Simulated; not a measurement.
All-electron atom: C2+ in [He] 2s2.

All-electron calculation, scalar-relativistic Kohn-Sham, r2SCAN, spin-polarised, spherical densities, finite nucleus; meta-GGA in the generalised Kohn-Sham scheme; Fermi nuclear charge, rms radius 2.4702 fm. Program: a radial shooting solver on a logarithmic mesh with Libxc functionals.

Energy parts (eV):
| part | energy |
|---|---|
| total | -993.332 |
| kinetic | 991.962 |
| electron-nucleus | -2193.300 |
| Hartree | 327.552 |
| exchange-correlation | -119.546 |

Orbitals (lengths in bohr, moments of r in powers of bohr; <r^-3> diverges for s and p1/2; r(max) is where P^2 peaks; r(90%) holds 90 % of the orbital's charge):
| orbital | occ. | eigenvalue (eV) | <r^-3> | <r^2> | r(90%) | r(max) |
|---|---|---|---|---|---|---|
| 1s | 2 | -312.4480 | - | 0.09784 | 0.482 | 0.1739 |
| 2s | 2 | -40.6865 | - | 2.194 | 2.11 | 1.130 |
| 2p | 0 | -31.1629 | 2.762 | 2.172 | 2.17 | 1.045 |

The highest occupied level is 2s at -40.686 eV. The electron density at the nucleus is 132.4 e/bohr^3 (large components only).

Run time: the run behind this needed 0.06 s on one thread (processor not recorded).
